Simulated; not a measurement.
InCp* (C₁₀H₁₅In) was relaxed with PBE-D4 (def2-SVP) in these states: charge +1 doublet, neutral singlet. The geometries follow in no particular order.

In the def2 sets In takes a core potential; there is no spin–orbit coupling.

A:

```xyz
26

In   -0.252   -2.613    0.268
C    -2.065    0.188   -1.710
C    -0.936    0.011   -0.766
C    -1.030    0.129    0.690
C    -2.286    0.441    1.442
C     0.282    0.068    1.192
C     0.734    0.282    2.593
C     1.216   -0.138    0.040
C     2.697   -0.148    0.171
C     0.455   -0.203   -1.144
C     0.961   -0.280   -2.552
H    -2.170    1.270   -1.965
H    -3.037   -0.116   -1.275
H    -1.904   -0.338   -2.671
H    -2.170    0.272    2.530
H    -3.149   -0.164    1.096
H    -2.572    1.507    1.307
H     1.511   -0.447    2.905
H     1.207    1.286    2.694
H    -0.101    0.242    3.317
H     3.044   -0.768    1.023
H     3.070    0.881    0.380
H     3.201   -0.494   -0.751
H     1.991   -0.681   -2.600
H     0.982    0.728   -3.020
H     0.321   -0.915   -3.196
```

B:

```xyz
26

In   -1.6117    1.5011   -1.0876
C     1.6936    0.1128   -2.1290
C     0.7131    0.0965   -0.9915
C     0.7424    0.9621    0.1594
C     1.7594    2.0351    0.4244
C    -0.2826    0.5242    1.0716
C    -0.5213    1.0613    2.4537
C    -0.9450   -0.6124    0.4845
C    -1.9903   -1.4599    1.1516
C    -0.3292   -0.8769   -0.7904
C    -0.6204   -2.0482   -1.6842
H     2.5820   -0.5210   -1.9088
H     2.0741    1.1328   -2.3376
H     1.2505   -0.2753   -3.0680
H     1.3704    2.8186    1.1049
H     2.0899    2.5380   -0.5067
H     2.6736    1.6187    0.9041
H    -1.5780    0.9477    2.7690
H     0.0970    0.5276    3.2101
H    -0.2651    2.1368    2.5336
H    -2.6366   -0.8683    1.8307
H    -1.5293   -2.2635    1.7687
H    -2.6519   -1.9615    0.4172
H    -1.6708   -2.3903   -1.5941
H     0.0236   -2.9209   -1.4332
H    -0.4376   -1.8150   -2.7525
```

Task: Judge from the bond lengths which geometry belongs to which state (an estimate).

Result: A is the charge +1 doublet (C6–C8 1.497 Å, C4–C6 1.406 Å, C8–C10 1.409 Å); B is the neutral singlet (C6–C8 1.441 Å, C4–C6 1.440 Å, C8–C10 1.440 Å).

Of two timed runs behind this (PBE-D4/def2-SVP relaxation; inputs of 26 atoms), the shorter took 12 s of wall time and the longer 22 s, on one NVIDIA H100 GPU, with 2 threads of AMD EPYC 7R13. Launch command: `dft run in.yaml --threads 2 --pin off --events-out ev --progress --plain --max-ram 22528MiB --backend cuda --devices 0, --max-vram 18GiB`. The hosts and some GPUs were shared, so the times are rough. The program was a development build.
